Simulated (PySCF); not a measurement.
# A small calculation by hand: entropy of an ideal gas

Al(H)3(AsH3) (AlAsH₆), SMILES [AlH3].[AsH3] (of its parts, which are bonded in the computed structure), neutral, multiplicity 1.

Geometry optimised at PBE0-D3(BJ)/def2-TZVP.

PySCF with PBE0-D3(BJ)/def2-TZVP gives the harmonic wavenumbers 113, 198, 198, 206, 469, 469, 689, 756, 756, 905, 1010, 1010, 1877, 1877, 1882, 2281, 2299, 2299 cm⁻¹ and the rotational temperatures 1.8969, 0.1493, 0.1493 K. The molar mass is 107.95 g/mol, the symmetry number 3, the spin multiplicity 1.

Problem. Work out the entropy at 298.15 K and 1 atm in the rigid-rotor, harmonic-oscillator model.

Solution. 
Translation (Sackur–Tetrode at 1 atm): S = R[1.5 ln M + 2.5 ln T − 1.16487] = 167.1 J/(mol K).
Rotation: q = (√π/σ) T^1.5/√(θA θB θC) = 14800, S = R[ln q + 3/2] = 92.3 J/(mol K).
Vibration: with u = 1.4388 ν/T, each mode gives R[u/(e^u − 1) − ln(1 − e^−u)]:
```
ν (cm⁻¹)  modes     u  S (J/(mol K))
--------  -----  ----  -------------
113           1  0.55          13.46
198           2  0.96          18.00
206           1  0.99           8.70
469           2  2.26           6.20
689           1  3.32           1.34
756           2  3.65           2.06
905           1  4.37           0.57
1010          2  4.87           0.75
1877          2  9.06           0.02
1882          1  9.08           0.01
```
The stiffer modes add less than 0.005 each. Sum 51.1 J/(mol K).
Spin: R ln 1 = 0.0 J/(mol K).
Total 310.6 J/(mol K); the program's own thermochemistry gives 310.6. Translation makes up 54 % and vibration 16 %. Anharmonicity, hindered rotation and orbital degeneracy are left out.
